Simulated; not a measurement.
Problem. The table gives one normalised radial function P(r) = r R(r) of Po26+ in [Kr] 4d10 4f12 (r in bohr). Calculated with a radial shooting solver on a logarithmic mesh with Libxc functionals: non-relativistic Kohn-Sham, LDA (Slater exchange, Perdew-Wang correlation), spin-unpolarised, spherical densities, point nucleus; relativity is left out, which matters for an element this heavy.

| r | P |
|---|---|
| 0.001151 | 0.0000 |
| 0.001499 | 0.0001 |
| 0.001952 | 0.0002 |
| 0.002541 | 0.0005 |
| 0.003309 | 0.0010 |
| 0.004309 | 0.0022 |
| 0.00561 | 0.0047 |
| 0.007306 | 0.0099 |
| 0.009513 | 0.0207 |
| 0.01239 | 0.0422 |
| 0.01613 | 0.0842 |
| 0.021 | 0.1630 |
| 0.02735 | 0.3041 |
| 0.03561 | 0.5405 |
| 0.04637 | 0.9040 |
| 0.06038 | 1.3997 |
| 0.07862 | 1.9669 |
| 0.1024 | 2.4476 |
| 0.1333 | 2.6177 |
| 0.1722 | 2.3353 |
| 0.2242 | 1.6511 |
| 0.292 | 0.8752 |
| 0.3802 | 0.3247 |
| 0.495 | 0.0774 |
| 0.6446 | 0.0106 |
| 0.8394 | 0.0007 |
| 1.093 | 0.0000 |
| 1.423 | 0.0000 |
| 1.853 | 0.0000 |
| 2.413 | 0.0000 |

Which n and l does it have? It may be an empty orbital.

Solution. n = 3, l = 2: the number of nodes gives n - l - 1 = 0, the rise at small r (about r^(l+1)) gives l, and the extent must fit the shell. The curve is that of 3d. 3d: eigenvalue -3420.7 eV, 0 radial nodes, <r> = 0.157 bohr, 90 % of the charge inside 0.242 bohr.

The run behind this took 0.09 s on one thread (processor not recorded).
